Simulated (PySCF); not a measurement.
Geometry (Å), atoms numbered from 1 in this order:
```xyz
12

O    -2.325    1.687   -0.343
C    -1.459    0.940   -0.042
C    -0.986   -0.440   -0.465
C     0.080   -0.203    0.613
C     1.524   -0.082    0.150
Cl    2.120   -1.699   -0.276
Cl    1.657    1.009   -1.247
O    -0.492    1.080    0.915
H    -0.621   -0.506   -1.486
H    -1.691   -1.243   -0.270
H     0.033   -0.864    1.484
H     2.161    0.319    0.941
```

Geometry: GFN2-xTB; GIAO shifts from PySCF 2.14, gas phase, non-relativistic, averaged over equivalent atoms.

At PW91/MINI (52 basis functions, 5.8 s wall time on 1 thread of an Intel Xeon 6975P-C, shared host):
| atoms | δ (ppm) |
| --- | --- |
| O1 | 496.9 |
| O8 | 328.2 |
| C2 | 100.6 |
| C5 | 72.5 |
| C4 | 61.6 |
| C3 | 50.5 |
| H12 | 5.30 |
| H11 | 4.44 |
| H10 | 4.43 |
| H9 | 4.30 |

Shifts are taken against calculated references (same method and geometry level): $^{17}$O (σref 365.31) vs H2O; TMS for $^{13}$C (σref 218.82) and $^{1}$H (σref 30.60).

Problem. What do these become at OLYP/pcSseg-1?

Solution. 
```
atoms  δ at OLYP/pcSseg-1  change
   O1               423.8   -73.1
   O8               321.1    -7.1
   C2               160.9   +60.3
   C5                90.4   +17.9
   C4                71.8   +10.2
   C3                43.2    -7.3
  H12                6.51   +1.21
  H11                4.52   +0.08
  H10                3.34   -1.09
   H9                3.75   -0.55
```

Referencing at the same level of theory: $^{17}$O (σ = 336.00 ppm) vs H2O; $^{13}$C (σ = 183.31 ppm), $^{1}$H (σ = 31.74 ppm) against TMS.

The largest change is at O1 (ester carbonyl oxygen). Cost: 170 basis functions, 19 s wall time on 1 thread of an Intel Xeon 6975P-C, shared host. The order of the carbon signals is the same at both levels.

Carbons that carry Cl, above all several Cl atoms, come out too deshielded, partly because spin–orbit coupling is missing. Unscaled 17O shifts of doubly bonded oxygen tend to come out too high, by tens of ppm or more. Experimental scales use liquid or dissolved standards, which lie at an offset from isolated H2O (liquid H2O: subtract about 36 ppm).
